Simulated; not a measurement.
Reactions of `[F][Al]([SiH3])[Cl]`.

Calculated with an electronic-structure code (gas phase, PBE0-D4/def2-TZVP geometries, no zero-point term in ΔE). CBS: MP2 limit from def2 TZ/QZ plus the TZ coupled-cluster correction, frozen cores. This one scheme is used for every species. def2 core potentials past Kr. For Ge, Se, Sn outer-core shells are correlated without core-valence functions, which leaves a few kJ/mol of doubt a bond. Scalar relativity is left out up to krypton. One conformer a species, not always the lowest.

(1) Order these by ΔE at CCSD(T)/CBS, lowest first. (Estimate.)
A. `[F][Al]([SiH3])[Cl]` + `N=C1CC1Cl` → `[SiH3][Al]([Cl])[Cl]` + `N=C1CC1F`
B. `[F][Al]([SiH3])[Cl]` + `C[C](=N)[GeH3]` → `[CH3][Al]([SiH3])[Cl]` + `N=[C](F)[GeH3]`
C. `[F][Al]([SiH3])[Cl]` + `FC[SiH3]` → `F[CH]([SiH3])[Al]([F])[Cl]` + SiH₄
D. `[F][Al]([SiH3])[Cl]` + `C=CBC=C` → `C=[CH][Al]([F])[SiH3]` + `C=CBCl`
E. `[F][Al]([SiH3])[Cl]` + `O[SiH2][SiH2][SnH3]` → `[SiH3][Al]([Cl])[SnH3]` + `O[SiH2][SiH2]F`
F. `[F][Al]([SiH3])[Cl]` + `C[B-]1(F)OC(C(F)(F)F)=CC(C(F)(F)F)=[O+]1` → `FC(F)(F)C1=CC(C(F)(F)F)=[O+][Al-]([F])([Cl])[O]1` + `CB(F)[SiH3]`
G. `[F][Al]([SiH3])[Cl]` + H₂Se → `[F][Al]([Cl])[SeH]` + SiH₄

Largest T1 diagnostic: 0.015, for `C[B-]1(F)OC(C(F)(F)F)=CC(C(F)(F)F)=[O+]1`.

## Answers

(1) G (-108.8 kJ/mol), F (-71.5 kJ/mol), C (+20.3 kJ/mol), A (+53.3 kJ/mol), E (+61.7 kJ/mol), D (+83.3 kJ/mol), B (+201.9 kJ/mol).

Wall-clock times of runs on species here (3 to 20 atoms): PBE0-D4/def2-TZVP relaxation (21 runs), 2 to 67 s each on 2 to 11 threads, plus one NVIDIA H100 GPU for 2 of the runs; PBE0-D4/def2-TZVP vibrational analysis (15 runs), 4.5 s to 3.5 min each on 2 to 4 threads. They ran on various AMD EPYC, Arm Neoverse and Intel Xeon processors (where recorded). Some hosts were shared, and the program was a development build.
